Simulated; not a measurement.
## Ligand exchange: C2H4Cl2Si + HI → C2H5ClSi + ICl

Species: C2H4Cl2Si `C=C[SiH](Cl)Cl`, singlet; HI, singlet; C2H5ClSi `C=C[SiH2]Cl`, singlet; ICl (iodine monochloride), singlet. The partners trade Cl for H: Si–Cl and I–H bonds give way to Si–H and I–Cl.

Shapes, held fixed at every level: PBE0-D4/def2-TZVP. Flexible molecules stand in one conformer, not always the lowest. Programs: an electronic-structure code. The zero-point and thermal change to 298 K, harmonic and unscaled (PBE0-D4/def2-TZVP), is +2.7 kJ/mol.

(1) Estimate ΔH(298 K) of this reaction.

## Answers

(1) The highest level, CCSD(T)/def2-TZVPP, gives ΔH(298 K) = +186.3 kJ/mol; the levels span +170.2 to +205.7. The column of differences is taken from that level and isn't an error. No measured value is set beside it here. For atoms past krypton def2 sets carry core potentials with scalar relativity. Outer-core shells of I are correlated in most correlated rows, in sets that cover them unevenly. Core time is wall time times threads, on shared x86 and Arm servers, and rough.

```tsv
level	kind	ΔH(298 K) (kJ/mol)	less CCSD(T)/def2-TZVPP	core time (sum over the molecules)
HF/def2-SVP	Hartree–Fock	+192.0	+5.7	–
B3LYP-D4/def2-TZVPP	global hybrid	+170.2	-16.1	23 s
BHLYP-D4/def2-TZVPP	global hybrid	+179.2	-7.1	16 s
r2SCAN0-D4/def2-TZVPP	global hybrid	+188.2	+1.9	27 s
wB97M-V/def2-TZVPP	range-separated hybrid	+180.9	-5.4	56 s
MP2/def2-SVP	perturbation theory	+205.7	+19.4	–
CCSD(T)/def2-SVP	coupled cluster or CI	+193.9	+7.6	14 s
CCSD(T)/def2-TZVPP	coupled cluster or CI	+186.3	0.0	5.5 min
```

Time and hardware: 28 timed runs behind this (inputs of 2 to 9 atoms) took 0.35 s to 2.8 min of wall time each (median 2.3 s), on 2 to 4 threads of AMD EPYC 7R13 or AMD EPYC 9R45 (where recorded). For example: CCSD(T)/def2-SVP single point (4 runs), 0.35 to 3.5 s each; PBE0-D4/def2-TZVP vibrational analysis (4 runs), 3.6 s to 2.8 min each. Each time covers all that its run computed. Some hosts were shared with other jobs. The program was a development build.
